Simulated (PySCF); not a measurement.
Planning a spin–spin coupling job on `O=Cc1ccc(F)cc1`.

Method: B3LYP/pcJ-1 indirect spin-spin coupling, non-relativistic, gas phase (PySCF 2.14.0, density-fitted response routines). Geometry: GFN2-xTB. Work: spin–spin couplings from 6 perturbed nuclei, spin–dipole term for 1 of them, density fitting. The input is one job of a driver script: a line of settings, then coordinates in Å.

Input:
```
{"job": {"kind": "j", "xc": "B3LYP", "basis": "pcJ-1"}, "charge": 0, "multiplicity": 1}
O      3.159477     0.289865    -0.443702
C      2.296851    -0.504442    -0.171997
C      0.864652    -0.195495    -0.064408
C      0.420894     1.110139    -0.285387
C     -0.919894     1.419485    -0.189369
C     -1.810943     0.407373     0.130889
F     -3.119215     0.699390     0.227412
C     -1.399829    -0.897070     0.355326
C     -0.055157    -1.193936     0.256041
H      2.538410    -1.568593     0.022595
H      1.150088     1.867008    -0.531916
H     -1.284750     2.420492    -0.356156
H     -2.130354    -1.651371     0.601276
H      0.289090    -2.203317     0.427231
```

Hardware: one thread of an x86-64 server, no GPU, shared host.

The basis has 293 functions.

Q: What wall time should be expected on this hardware?

A: About 59 s. The SCF took 15 cycles.

The SCF part of the output:
```
coarse grid: 12880 points
cycle   1  E = -444.5742622662  dE =  1.637e+00  |g| = 9.322e-01  |ddm| = 3.763e+00
cycle   2  E = -443.9637394002  dE =  6.105e-01  |g| = 1.971e+00  |ddm| = 3.622e+00
cycle   3  E = -444.7252142487  dE = -7.615e-01  |g| = 2.538e-01  |ddm| = 2.992e+00
cycle   4  E = -444.7362212338  dE = -1.101e-02  |g| = 1.189e-01  |ddm| = 3.159e-01
cycle   5  E = -444.7385173133  dE = -2.296e-03  |g| = 4.087e-02  |ddm| = 1.121e-01
cycle   6  E = -444.7389350925  dE = -4.178e-04  |g| = 1.063e-02  |ddm| = 4.067e-02
cycle   7  E = -444.7389607243  dE = -2.563e-05  |g| = 3.508e-03  |ddm| = 1.099e-02
cycle   8  E = -444.7389635147  dE = -2.790e-06  |g| = 9.463e-04  |ddm| = 4.313e-03
final grid: 128128 points
cycle   9  E = -444.8240771642  dE = -1.800e-04  |g| = 8.605e-03  |ddm| = 2.713e-02
cycle  10  E = -444.8240476321  dE =  2.953e-05  |g| = 1.516e-02  |ddm| = 1.921e-02
cycle  11  E = -444.8240901250  dE = -4.249e-05  |g| = 2.469e-03  |ddm| = 1.486e-02
cycle  12  E = -444.8240911130  dE = -9.881e-07  |g| = 1.001e-03  |ddm| = 2.986e-03
cycle  13  E = -444.8240912671  dE = -1.541e-07  |g| = 3.105e-04  |ddm| = 9.253e-04
cycle  14  E = -444.8240912848  dE = -1.768e-08  |g| = 3.820e-05  |ddm| = 2.627e-04
cycle  15  E = -444.8240912851  dE = -2.719e-10  |g| = 1.984e-05  |ddm| = 5.256e-05
converged SCF energy = -444.8240912851
```

On the final grid dE counts from the start density on that grid.

The host was shared with other jobs, so the times are rough.

The B3LYP/pcJ-1 indirect spin-spin coupling run behind this (14 atoms in its input) took 59 s (wall time) on one thread (processor not recorded).
